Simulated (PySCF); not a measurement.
PySCF input for C5H9B, SMILES C#CB(C)CC, PBE/def2-TZVP. Geometry: B3LYP-D3(BJ)/def2-SVP. This is a generated structure with no PubChem entry under its InChIKey; it may be hypothetical. Other conformers were not sampled.

```python
import numpy as np
from pyscf import gto, scf, dft, lo
from pyscf.data import radii
from pyscf.prop.polarizability import rks as pol

mol = gto.M(
    atom='''
    C    -0.69615270    2.32572813    0.41966353
    C    -0.60155865    1.14099899    0.14413838
    B    -0.46747900   -0.34608154   -0.19654282
    C    -1.70076860   -1.10201229   -0.81785032
    C     0.89219713   -1.09998228    0.06377145
    C     2.12097102   -0.28070977    0.46191221
    H    -0.78161475    3.36920339    0.66150904
    H    -2.65575657   -0.82225665   -0.34397983
    H    -1.78725284   -0.77434498   -1.87283775
    H    -1.59703402   -2.19807987   -0.82179389
    H     1.10131445   -1.73482887   -0.81960312
    H     0.64728725   -1.84292111    0.85347542
    H     1.92853232    0.30807102    1.37256809
    H     2.39288626    0.43771236   -0.32805888
    H     3.00090358   -0.91628442    0.65162365
    ''',
    basis='def2-TZVP',
    charge=0,
    spin=0,
    max_memory=1600,
    verbose=4,
)
mf = dft.RKS(mol, xc='pbe').density_fit(auxbasis='def2-universal-jkfit')
mf.grids.level = 3
mf.conv_tol = 1e-10
mf.max_cycle = 100
mf.kernel()
mf.analyze()

# [left out here: the lines that compute and print the populations, bond orders and multipoles]
```

Output:

```
PySCF version 2.14.0

[INPUT] verbose = 4
[INPUT] num. atoms = 15
[INPUT] num. electrons = 44
[INPUT] charge = 0
[INPUT] spin (= nelec alpha-beta = 2S) = 0
[INPUT] symmetry False subgroup None
[INPUT] Mole.unit = angstrom
[INPUT] Symbol           X                Y                Z      unit          X                Y                Z       unit  Magmom
[INPUT]  1 C     -0.696152700000   2.325728130000   0.419663530000 AA   -1.315537943877   4.394989205897   0.793049136168 Bohr   0.0
[INPUT]  2 C     -0.601558650000   1.140998990000   0.144138380000 AA   -1.136781096363   2.156175599505   0.272382062238 Bohr   0.0
[INPUT]  3 B     -0.467479000000  -0.346081540000  -0.196542820000 AA   -0.883407278986  -0.653999327368  -0.371412101550 Bohr   0.0
[INPUT]  4 C     -1.700768600000  -1.102012290000  -0.817850320000 AA   -3.213986855260  -2.082501414005  -1.545513115688 Bohr   0.0
[INPUT]  5 C      0.892197130000  -1.099982280000   0.063771450000 AA    1.686008224823  -2.078665251075   0.120510575066 Bohr   0.0
[INPUT]  6 C      2.120971020000  -0.280709770000   0.461912210000 AA    4.008054345939  -0.530464585790   0.872887570493 Bohr   0.0
[INPUT]  7 H     -0.781614750000   3.369203390000   0.661509040000 AA   -1.477037812420   6.366871665056   1.250070914524 Bohr   0.0
[INPUT]  8 H     -2.655756570000  -0.822256650000  -0.343979830000 AA   -5.018652570814  -1.553839872602  -0.650027671074 Bohr   0.0
[INPUT]  9 H     -1.787252840000  -0.774344980000  -1.872837750000 AA   -3.377418382951  -1.463299938132  -3.539150423247 Bohr   0.0
[INPUT] 10 H     -1.597034020000  -2.198079870000  -0.821793890000 AA   -3.017956909413  -4.153768954220  -1.552965382941 Bohr   0.0
[INPUT] 11 H      1.101314450000  -1.734828870000  -0.819603120000 AA    2.081182687526  -3.278351437289  -1.548825427639 Bohr   0.0
[INPUT] 12 H      0.647287250000  -1.842921110000   0.853475420000 AA    1.223195626423  -3.482616167079   1.612834797848 Bohr   0.0
[...]
pop of  0 C 3px           0.00137
pop of  0 C 3py           0.00521
pop of  0 C 3pz           0.00051
pop of  0 C 4px           0.00088
pop of  0 C 4py           0.00160
pop of  0 C 4pz           0.00057
pop of  0 C 3dxy          0.00020
pop of  0 C 3dyz          0.00057
pop of  0 C 3dz^2         0.00054
pop of  0 C 3dxz          0.00002
pop of  0 C 3dx2-y2       0.00212
pop of  0 C 4dxy          0.00029
pop of  0 C 4dyz          0.00022
pop of  0 C 4dz^2         0.00005
pop of  0 C 4dxz          0.00002
pop of  0 C 4dx2-y2       0.00006
pop of  0 C 4f-3          0.00170
pop of  0 C 4f-2          0.00006
pop of  0 C 4f-1          0.00072
pop of  0 C 4f+0          0.00036
pop of  0 C 4f+1          0.00002
pop of  0 C 4f+2          0.00067
pop of  0 C 4f+3          0.00041
pop of  1 C 1s            1.99985
pop of  1 C 2s            1.01327
pop of  1 C 3s            0.00518
pop of  1 C 4s            0.00052
pop of  1 C 5s            0.00016
pop of  1 C 2px           0.93322
pop of  1 C 2py           1.14237
pop of  1 C 2pz           0.98007
pop of  1 C 3px           0.00200
pop of  1 C 3py           0.00337
pop of  1 C 3pz           0.00070
pop of  1 C 4px           0.00055
pop of  1 C 4py           0.00139
pop of  1 C 4pz           0.00033
pop of  1 C 3dxy          0.00045
pop of  1 C 3dyz          0.00062
pop of  1 C 3dz^2         0.00066
pop of  1 C 3dxz          0.00004
pop of  1 C 3dx2-y2       0.00223
pop of  1 C 4dxy          0.00040
pop of  1 C 4dyz          0.00021
pop of  1 C 4dz^2         0.00005
pop of  1 C 4dxz          0.00003
pop of  1 C 4dx2-y2       0.00008
pop of  1 C 4f-3          0.00130
pop of  1 C 4f-2          0.00006
pop of  1 C 4f-1          0.00057
pop of  1 C 4f+0          0.00029
pop of  1 C 4f+1          0.00001
pop of  1 C 4f+2          0.00056
pop of  1 C 4f+3          0.00034
pop of  2 B 1s            1.99960
pop of  2 B 2s            0.80923
pop of  2 B 3s            0.00280
pop of  2 B 4s            0.00040
pop of  2 B 5s            0.00073
pop of  2 B 2px           0.81435
pop of  2 B 2py           0.80572
pop of  2 B 2pz           0.36794
pop of  2 B 3px           0.00445
pop of  2 B 3py           0.00510
pop of  2 B 3pz           0.00253
pop of  2 B 4px           0.00056
pop of  2 B 4py           0.00183
pop of  2 B 4pz           0.00023
pop of  2 B 3dxy          0.00071
pop of  2 B 3dyz          0.00066
pop of  2 B 3dz^2         0.00059
pop of  2 B 3dxz          0.00035
pop of  2 B 3dx2-y2       0.00093
pop of  2 B 4dxy          0.00030
pop of  2 B 4dyz          0.00012
pop of  2 B 4dz^2         0.00009
pop of  2 B 4dxz          0.00021
pop of  2 B 4dx2-y2       0.00053
pop of  2 B 4f-3          0.00040
pop of  2 B 4f-2          0.00019
pop of  2 B 4f-1          0.00015
pop of  2 B 4f+0          0.00020
pop of  2 B 4f+1          0.00015
pop of  2 B 4f+2          0.00021
pop of  2 B 4f+3          0.00011
pop of  3 C 1s            1.99985
pop of  3 C 2s            1.03590
pop of  3 C 3s            0.00200
pop of  3 C 4s            0.00112
pop of  3 C 5s            0.00003
pop of  3 C 2px           1.15669
pop of  3 C 2py           1.12640
pop of  3 C 2pz           1.12126
pop of  3 C 3px           0.00146
pop of  3 C 3py           0.00196
pop of  3 C 3pz           0.00123
pop of  3 C 4px           0.00044
pop of  3 C 4py           0.00028
pop of  3 C 4pz           0.00017
pop of  3 C 3dxy          0.00047
pop of  3 C 3dyz          0.00044
pop of  3 C 3dz^2         0.00064
pop of  3 C 3dxz          0.00032
pop of  3 C 3dx2-y2       0.00073
pop of  3 C 4dxy          0.00008
pop of  3 C 4dyz          0.00005
pop of  3 C 4dz^2         0.00017
pop of  3 C 4dxz          0.00011
pop of  3 C 4dx2-y2       0.00042
pop of  3 C 4f-3          0.00071
pop of  3 C 4f-2          0.00001
pop of  3 C 4f-1          0.00037
pop of  3 C 4f+0          0.00057
pop of  3 C 4f+1          0.00003
pop of  3 C 4f+2          0.00024
pop of  3 C 4f+3          0.00012
pop of  4 C 1s            1.99985
pop of  4 C 2s            1.00968
pop of  4 C 3s            0.00180
pop of  4 C 4s            0.00071
pop of  4 C 5s            0.00002
pop of  4 C 2px           1.08739
pop of  4 C 2py           1.10003
pop of  4 C 2pz           1.08769
pop of  4 C 3px           0.00142
pop of  4 C 3py           0.00188
pop of  4 C 3pz           0.00161
pop of  4 C 4px           0.00034
pop of  4 C 4py           0.00052
pop of  4 C 4pz           0.00023
pop of  4 C 3dxy          0.00056
pop of  4 C 3dyz          0.00091
pop of  4 C 3dz^2         0.00041
pop of  4 C 3dxz          0.00033
pop of  4 C 3dx2-y2       0.00032
pop of  4 C 4dxy          0.00019
pop of  4 C 4dyz          0.00023
pop of  4 C 4dz^2         0.00013
pop of  4 C 4dxz          0.00018
pop of  4 C 4dx2-y2       0.00029
pop of  4 C 4f-3          0.00046
pop of  4 C 4f-2          0.00040
pop of  4 C 4f-1          0.00076
pop of  4 C 4f+0          0.00005
pop of  4 C 4f+1          0.00004
pop of  4 C 4f+2          0.00005
pop of  4 C 4f+3          0.00003
pop of  5 C 1s            1.99985
pop of  5 C 2s            1.03238
pop of  5 C 3s            0.00211
pop of  5 C 4s            0.00071
pop of  5 C 5s            0.00002
pop of  5 C 2px           1.06337
pop of  5 C 2py           1.10076
pop of  5 C 2pz           1.12725
pop of  5 C 3px           0.00230
pop of  5 C 3py           0.00187
pop of  5 C 3pz           0.00161
pop of  5 C 4px           0.00055
pop of  5 C 4py           0.00031
pop of  5 C 4pz           0.00021
pop of  5 C 3dxy          0.00099
pop of  5 C 3dyz          0.00097
pop of  5 C 3dz^2         0.00059
pop of  5 C 3dxz          0.00030
pop of  5 C 3dx2-y2       0.00035
pop of  5 C 4dxy          0.00023
pop of  5 C 4dyz          0.00024
pop of  5 C 4dz^2         0.00012
pop of  5 C 4dxz          0.00009
pop of  5 C 4dx2-y2       0.00012
pop of  5 C 4f-3          0.00045
pop of  5 C 4f-2          0.00043
pop of  5 C 4f-1          0.00084
pop of  5 C 4f+0          0.00004
pop of  5 C 4f+1          0.00004
pop of  5 C 4f+2          0.00004
pop of  5 C 4f+3          0.00004
pop of  6 H 1s            0.81328
pop of  6 H 2s            0.00673
pop of  6 H 3s            0.00402
pop of  6 H 2px           0.00022
pop of  6 H 2py           0.00100
pop of  6 H 2pz           0.00019
pop of  7 H 1s            0.85799
pop of  7 H 2s            0.00392
pop of  7 H 3s            0.00237
pop of  7 H 2px           0.00044
pop of  7 H 2py           0.00007
pop of  7 H 2pz           0.00016
pop of  8 H 1s            0.84654
pop of  8 H 2s            0.00381
pop of  8 H 3s            0.00231
pop of  8 H 2px           0.00014
pop of  8 H 2py           0.00011
pop of  8 H 2pz           0.00050
pop of  9 H 1s            0.87470
pop of  9 H 2s            0.00367
pop of  9 H 3s            0.00227
pop of  9 H 2px           0.00006
pop of  9 H 2py           0.00054
pop of  9 H 2pz           0.00006
pop of  10 H 1s           0.86843
pop of  10 H 2s           0.00371
pop of  10 H 3s           0.00232
pop of  10 H 2px          0.00012
pop of  10 H 2py          0.00029
pop of  10 H 2pz          0.00037
pop of  11 H 1s           0.85921
pop of  11 H 2s           0.00375
pop of  11 H 3s           0.00232
pop of  11 H 2px          0.00014
pop of  11 H 2py          0.00036
pop of  11 H 2pz          0.00031
pop of  12 H 1s           0.87805
pop of  12 H 2s           0.00343
pop of  12 H 3s           0.00236
pop of  12 H 2px          0.00008
pop of  12 H 2py          0.00024
pop of  12 H 2pz          0.00039
pop of  13 H 1s           0.88055
pop of  13 H 2s           0.00339
pop of  13 H 3s           0.00232
pop of  13 H 2px          0.00010
pop of  13 H 2py          0.00031
pop of  13 H 2pz          0.00029
pop of  14 H 1s           0.88403
pop of  14 H 2s           0.00340
pop of  14 H 3s           0.00223
pop of  14 H 2px          0.00042
pop of  14 H 2py          0.00022
pop of  14 H 2pz          0.00008
 [note: PySCF takes these on meta-Lowdin orbitals]
 ** Mulliken atomic charges  **
charge of    0C =     -0.16750
charge of    1C =     -0.09088
charge of    2B =      0.17862
charge of    3C =     -0.45427
charge of    4C =     -0.29849
charge of    5C =     -0.33918
charge of    6H =      0.17455
charge of    7H =      0.13505
charge of    8H =      0.14660
charge of    9H =      0.11870
charge of   10H =      0.12476
charge of   11H =      0.13391
charge of   12H =      0.11545
charge of   13H =      0.11305
charge of   14H =      0.10963
Dipole moment(X, Y, Z, Debye): -0.06420,  0.03510, -0.03615
Mulliken charges [-0.2874  0.0531  0.0684 -0.4076 -0.2502 -0.3407  0.1621  0.1411  0.1441
  0.1224  0.1204  0.1211  0.1231  0.1169  0.1133] spin [0. 0. 0. 0. 0. 0. 0. 0. 0. 0. 0. 0. 0. 0. 0.]
lowdin charges [-0.0493  0.0121 -0.4932 -0.2458 -0.2284 -0.3061  0.1294  0.1521  0.1668
  0.142   0.1697  0.1795  0.1277  0.1262  0.1173] spin [0. 0. 0. 0. 0. 0. 0. 0. 0. 0. 0. 0. 0. 0. 0.]
meta_lowdin charges [-0.1675 -0.0909  0.1786 -0.4543 -0.2985 -0.3392  0.1745  0.135   0.1466
  0.1187  0.1248  0.1339  0.1154  0.113   0.1096] spin [0. 0. 0. 0. 0. 0. 0. 0. 0. 0. 0. 0. 0. 0. 0.]
IAO charges [-0.1941 -0.1151  0.2611 -0.5714 -0.3929 -0.4215  0.2034  0.1648  0.1762
  0.1476  0.1543  0.1636  0.1439  0.1415  0.1388] spin [0. 0. 0. 0. 0. 0. 0. 0. 0. 0. 0. 0. 0. 0. 0.]
bond order C1-C2: Mayer 2.771, Wiberg (Lowdin) 2.837
bond order C1-B3: Mayer 0.178, Wiberg (Lowdin) 0.406
bond order C2-B3: Mayer 1.110, Wiberg (Lowdin) 1.220
bond order C2-C4: Mayer -0.018, Wiberg (Lowdin) 0.147
bond order B3-C4: Mayer 1.066, Wiberg (Lowdin) 1.298
bond order C2-C5: Mayer -0.040, Wiberg (Lowdin) 0.137
bond order B3-C5: Mayer 1.069, Wiberg (Lowdin) 1.217
bond order C4-C5: Mayer -0.016, Wiberg (Lowdin) 0.127
bond order B3-C6: Mayer 0.017, Wiberg (Lowdin) 0.182
bond order C5-C6: Mayer 1.008, Wiberg (Lowdin) 1.272
bond order C1-H7: Mayer 0.996, Wiberg (Lowdin) 0.916
bond order C2-H7: Mayer -0.020, Wiberg (Lowdin) 0.120
bond order B3-H8: Mayer 0.026, Wiberg (Lowdin) 0.121
bond order C4-H8: Mayer 0.941, Wiberg (Lowdin) 0.856
bond order B3-H9: Mayer 0.045, Wiberg (Lowdin) 0.141
bond order C4-H9: Mayer 0.916, Wiberg (Lowdin) 0.831
bond order B3-H10: Mayer 0.011, Wiberg (Lowdin) 0.115
bond order C4-H10: Mayer 0.948, Wiberg (Lowdin) 0.865
bond order B3-H11: Mayer 0.024, Wiberg (Lowdin) 0.128
bond order C5-H11: Mayer 0.921, Wiberg (Lowdin) 0.790
bond order B3-H12: Mayer 0.044, Wiberg (Lowdin) 0.141
bond order C5-H12: Mayer 0.901, Wiberg (Lowdin) 0.774
bond order C6-H13: Mayer 0.968, Wiberg (Lowdin) 0.900
bond order C6-H14: Mayer 0.971, Wiberg (Lowdin) 0.902
bond order C6-H15: Mayer 0.963, Wiberg (Lowdin) 0.908
dipole / D [-0.0642  0.0351 -0.0361] traceless quadrupole (Buckingham) / D A [[-4.1641 -1.1922 -0.695 ]
 [-1.1922  5.533   1.5894]
 [-0.695   1.5894 -1.3689]]
ESP charges [-0.371  -0.1551  0.5232 -0.7676 -0.0039 -0.3631  0.2982  0.192   0.1883
  0.1525  0.0175  0.0259  0.0885  0.086   0.0887]
Isotropic polarizability 75.5739268401
Polarizability anisotropy 30.4508148215
 [note: PySCF takes this from the diagonal elements only, so it depends on the axes; with the off-diagonal ones (xy -3.22, xz 5.04, yz 8.98 bohr^3) the rotation-invariant anisotropy is larger]
```

The calculation finished and met its thresholds.
